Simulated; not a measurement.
Task: The uranium ion U18+, 74 electrons, occupied as [Xe] 4f14 5d6. Method: scalar-relativistic Kohn-Sham, Slater X-alpha with alpha = 0.772, spin-polarised, spherical densities, finite nucleus; open shells are filled with parallel spins first (spin-orbit coupling, left out, can overturn this in heavy ions); Fermi nuclear charge, rms radius 5.8571 fm; computed with a radial shooting solver on a logarithmic mesh with Libxc functionals. Some entries of the table are withheld. Estimate them.

orbital,occ.,eigenvalue (hartree),<r^2> (bohr^2),<r> (bohr)
1s up,1,-4276.446,0.0002620,0.01366
1s down,1,-4276.444,0.0002620,0.01366
2s up,1,-811.6923,0.003910,0.05731
2s down,1,-811.6500,0.003910,0.05731
2p up,3,-677.6838,0.003490,0.05335
2p down,3,-677.6466,0.003490,0.05335
3s up,1,-215.2002,0.02501,0.1478
3s down,1,-215.1765,0.02501,0.1478
3p up,3,-177.9477,0.02677,0.1519
3p down,3,-177.9227,0.02677,0.1519
3d up,5,-145.4990,0.02227,0.1381
3d down,5,-145.4648,0.02227,0.1381
4s up,1,-64.69925,0.1150,0.3193
4s down,1,-64.65594,0.1150,0.3193
4p up,3,-52.47237,0.1339,0.3434
4p down,3,-52.42818,0.1337,0.3433
4d up,5,-40.13938,0.1453,0.3555
4d down,5,-40.08783,0.1451,0.3553
4f up,7,(1),(2),0.3498
4f down,7,(3),(4),0.3492
5s up,1,(5),0.4694,0.6490
5s down,1,(6),0.4670,0.6472
5p up,3,-20.10700,0.5737,0.7167
5p down,3,-19.87942,0.5717,0.7152
5d up,5,-15.77461,0.7171,0.7991
5d down,1,-15.53650,0.7173,0.7989

Result: 
(1) 4f up eigenvalue (hartree): -27.07155
(2) 4f up <r^2> (bohr^2): 0.1428
(3) 4f down eigenvalue (hartree): -27.01677
(4) 4f down <r^2> (bohr^2): 0.1422
(5) 5s up eigenvalue (hartree): -24.10324
(6) 5s down eigenvalue (hartree): -23.90024

Timing: the calculation behind this took 0.33 s of wall time on one thread (processor not recorded).
